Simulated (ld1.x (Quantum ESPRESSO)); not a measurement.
Plane-wave convergence, TM potential for neptunium

```
Element                 : neptunium (Np)
Generator               : ld1.x (Quantum ESPRESSO) 7.5
Type                    : norm-conserving Troullier–Martins (Kleinman–Bylander form)
Functional              : PBE
Relativity              : scalar-relativistic
Frozen core             : [Xe] 4f14 5d10
Valence charge          : 15
Reference configuration : 5f4 6s2 6p6 6d1 7s2 7p0
Partial waves           : 6s (bound): rc 2.25 bohr; 6d (bound): rc 2.50 bohr; 5f (bound): rc 1.15 bohr; 6p (bound): rc 2.20 bohr
Local potential         : the p channel
Core correction         : a·sin(br)/r model core inside 1.10 bohr
```

Occupied shells without a wave of their own: 7s. They enter only through the test configuration that unscreens the potential, and ld1.x also counts them in the model core charge.

The pseudo-atom Hamiltonian at the reference potential is diagonalised in spherical Bessel functions j_l(qr) that vanish at 20 bohr, with q² up to the cutoff. All-electron valence levels (Ry): 6s -3.6717, 7s -0.3163, 6d -0.1663, 5f -0.3140, 6p -1.7634, 7p -0.0836.

**Question.** How do the lowest levels (Ry) of each channel move with the cutoff, and are there ghosts?

**Answer.**

```tsv
cutoff (Ry)	s #1	s #2	d #1	d #2	f #1	p #1	p #2	p #3	Σ f·Δε (mRy)
8	-3.5749	-0.3594	-0.1616	0.0495	0.0942	-1.7250	-0.0829	0.0501	2080.6
12	-3.6395	-0.3617	-0.1658	0.0491	0.0942	-1.7300	-0.0839	0.0498	1912.7
21	-3.6663	-0.3685	-0.1662	0.0491	0.0941	-1.7597	-0.0854	0.0493	1666.4
30	-3.6694	-0.3687	-0.1663	0.0491	0.0941	-1.7622	-0.0858	0.0491	1645.0
40	-3.6716	-0.3691	-0.1663	0.0491	0.0940	-1.7630	-0.0858	0.0491	1634.3
50	-3.6716	-0.3691	-0.1663	0.0491	0.0935	-1.7634	-0.0858	0.0491	1629.8
70	-3.6717	-0.3691	-0.1663	0.0491	-0.0804	-1.7634	-0.0858	0.0491	933.9
90	-3.6717	-0.3691	-0.1663	0.0491	-0.2419	-1.7634	-0.0858	0.0491	288.0
110	-3.6717	-0.3691	-0.1663	0.0491	-0.2982	-1.7634	-0.0858	0.0491	62.8
160	-3.6717	-0.3691	-0.1663	0.0491	-0.3137	-1.7634	-0.0858	0.0491	0.6
200	-3.6717	-0.3691	-0.1663	0.0491	-0.3138	-1.7634	-0.0858	0.0491	0.2
400	-3.6717	-0.3691	-0.1663	0.0491	-0.3139	-1.7634	-0.0858	0.0491	0.0
```

Result: no extra level below or beside the all-electron valence levels (s, d, f, p tested); 10 mRy is reached at 140 Ry and 1 mRy at 160 Ry.

The potential misses its own reference levels by up to 0.7 eV. ld1.x takes every shell without a wave as core, so the model core holds the 7s electrons as well and exchange and correlation see them twice. This cancels in the reference configuration, but the file is broken for other ones, and its errors say nothing about a proper core correction. 3 of 7 tests not solved or not reliable.

Timing: the calculation behind this needed 2.5 s (wall time) on one thread (processor not recorded).
